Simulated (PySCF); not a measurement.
**¹⁵N chemical shifts**

No relativistic terms, a single conformation, rapidly exchanging positions averaged, in vacuum. GFN2-xTB structure; shieldings: GIAO PBE0/pcSseg-1; PySCF.

Shieldings were converted by a linear fit to measured shifts: ¹⁵N (scatter 6.3 ppm rms vs CH3NO2, solution or neat liquid). A few per cent of atoms miss by over 2 rms, more outside the fitted compound classes.

Task: Give the ¹⁵N shifts of `CCNC1CC1`, `CN1CCCC1`, `N#CC[Si@@H](N[SiH3])[SiH2]N`, `C/C=N/C(C)C`, `C[C@H]1CCN1C`.

Result: 
```tsv
compound	environment	δ (ppm)
CCNC1CC1	amine nitrogen	-330.7
CN1CCCC1	amine nitrogen	-337.9
[N:1]#[C:2][CH2:3][Si@@H:4]([NH:5][SiH3:6])[SiH2:7][NH2:8]	N1: nitrile nitrogen	-122.2
[N:1]#[C:2][CH2:3][Si@@H:4]([NH:5][SiH3:6])[SiH2:7][NH2:8]	N5: nitrogen bonded to 2 Si, H	-389.5
[N:1]#[C:2][CH2:3][Si@@H:4]([NH:5][SiH3:6])[SiH2:7][NH2:8]	N8: nitrogen bonded to Si, 2 H	-397.0
C/C=N/C(C)C	imine nitrogen	-30.2
C[C@H]1CCN1C	amine nitrogen	-343.8
```

Time and hardware: 5 timed runs behind this (PBE0/pcSseg-1 NMR shielding; inputs of 17 to 19 atoms) needed 17 to 69 s of wall time each (median 29 s), on one thread of Arm Neoverse N1 or Intel Xeon at 2.7 GHz (where recorded). Some hosts were shared, so the times are rough.
